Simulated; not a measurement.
All-electron atom: Bk IV in [Rn] 5f8.

All-electron calculation, scalar-relativistic Kohn-Sham, BLYP, spin-polarised, spherical densities, finite nucleus; open shells are filled with parallel spins first (spin-orbit coupling, left out, can overturn this in heavy ions); Fermi nuclear charge, rms radius 5.82 fm (estimated from 0.836 A^(1/3) + 0.57 fm). Program: a radial shooting solver on a logarithmic mesh with Libxc functionals.

Energy parts (eV):
| part | energy |
|---|---|
| total | -872071.97 |
| kinetic | 1048791.50 |
| electron-nucleus | -2226181.94 |
| Hartree | 319479.50 |
| exchange-correlation | -14161.03 |

Orbitals (lengths in bohr, moments of r in powers of bohr):
1s up: occ. 1; eigenvalue (eV) -132097.5; <r^4> 1.471e-07
1s down: occ. 1; eigenvalue (eV) -132097.5; <r^4> 1.471e-07
2s up: occ. 1; eigenvalue (eV) -25238.23; <r^4> 0.00001959
2s down: occ. 1; eigenvalue (eV) -25238.21; <r^4> 0.00001959
2p up: occ. 3; eigenvalue (eV) -20572.00; <r^4> 0.00001886
2p down: occ. 3; eigenvalue (eV) -20571.98; <r^4> 0.00001886
3s up: occ. 1; eigenvalue (eV) -6501.258; <r^4> 0.0006891
3s down: occ. 1; eigenvalue (eV) -6500.493; <r^4> 0.0006890
3p up: occ. 3; eigenvalue (eV) -5221.646; <r^4> 0.0008568
3p down: occ. 3; eigenvalue (eV) -5220.839; <r^4> 0.0008566
3d up: occ. 5; eigenvalue (eV) -4197.824; <r^4> 0.0006665
3d down: occ. 5; eigenvalue (eV) -4197.189; <r^4> 0.0006664
4s up: occ. 1; eigenvalue (eV) -1727.499; <r^4> 0.01354
4s down: occ. 1; eigenvalue (eV) -1727.006; <r^4> 0.01355
4p up: occ. 3; eigenvalue (eV) -1310.228; <r^4> 0.01933
4p down: occ. 3; eigenvalue (eV) -1309.818; <r^4> 0.01932
4d up: occ. 5; eigenvalue (eV) -920.7457; <r^4> 0.02391
4d down: occ. 5; eigenvalue (eV) -920.2887; <r^4> 0.02387
4f up: occ. 7; eigenvalue (eV) -519.4957; <r^4> 0.02530
4f down: occ. 7; eigenvalue (eV) -518.7649; <r^4> 0.02522
5s up: occ. 1; eigenvalue (eV) -414.9437; <r^4> 0.2284
5s down: occ. 1; eigenvalue (eV) -412.5629; <r^4> 0.2264
5p up: occ. 3; eigenvalue (eV) -282.7544; <r^4> 0.3825
5p down: occ. 3; eigenvalue (eV) -279.6971; <r^4> 0.3791
5d up: occ. 5; eigenvalue (eV) -151.8374; <r^4> 0.7469
5d down: occ. 5; eigenvalue (eV) -148.2494; <r^4> 0.7442
5f up: occ. 7; eigenvalue (eV) -32.9747; <r^4> 5.088
5f down: occ. 1; eigenvalue (eV) -29.5218; <r^4> 6.071
6s up: occ. 1; eigenvalue (eV) -83.3358; <r^4> 5.216
6s down: occ. 1; eigenvalue (eV) -80.1805; <r^4> 5.443
6p up: occ. 3; eigenvalue (eV) -51.3046; <r^4> 12.63
6p down: occ. 3; eigenvalue (eV) -49.0326; <r^4> 13.62

The highest occupied level is 5f down at -29.522 eV. Summed over all electrons, <r^2> = 49.81 bohr^2, which gives a Langevin (diamagnetic) susceptibility term of -39.5 x 10^-6 cm^3/mol. The electron density at the nucleus is 1.055e+07 e/bohr^3 (large components only). Spin moment in Bohr magnetons: 6.

The run behind this took 0.38 s (wall time) on one thread (processor not recorded).
